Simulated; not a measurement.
Es1.75+, configuration [Hg] 5f(up 5.5, down 5.5) 7s2 6p(up 2.25, down 2) (fractional occupations, a model configuration). Method: scalar-relativistic Kohn-Sham, PBE, spin-polarised, spherical densities, finite nucleus; Fermi nuclear charge, rms radius 5.85 fm (estimated from 0.836 A^(1/3) + 0.57 fm); computed with a radial shooting solver on a logarithmic mesh with Libxc functionals.

Normalised radial functions P(r) = r R(r), r in bohr:

r	7s up
0.001521	0.0411
0.002077	0.0472
0.002838	0.0525
0.003877	0.0556
0.005339	0.0543
0.007294	0.0459
0.009965	0.0276
0.01361	-0.0018
0.0186	-0.0390
0.02541	-0.0723
0.03471	-0.0803
0.0478	-0.0396
0.06531	0.0439
0.08922	0.1115
0.1219	0.0736
0.1665	-0.0735
0.2275	-0.1567
0.3108	-0.0082
0.428	0.2086
0.5847	0.1186
0.7988	-0.2192
1.091	-0.3327
1.491	-0.0068
2.037	0.4658
2.782	0.6764
3.832	0.5095
5.235	0.2179
7.151	0.0480
9.77	0.0045

7s up: eigenvalue -16.814 eV, 6 radial nodes at r = 0.0134, 0.0561, 0.144, 0.314, 0.656, 1.50 bohr, <r> = 3.11 bohr, 90 % of the charge inside 4.43 bohr.

Time and hardware: the calculation behind this took 0.35 s (wall time) on one thread (processor not recorded).
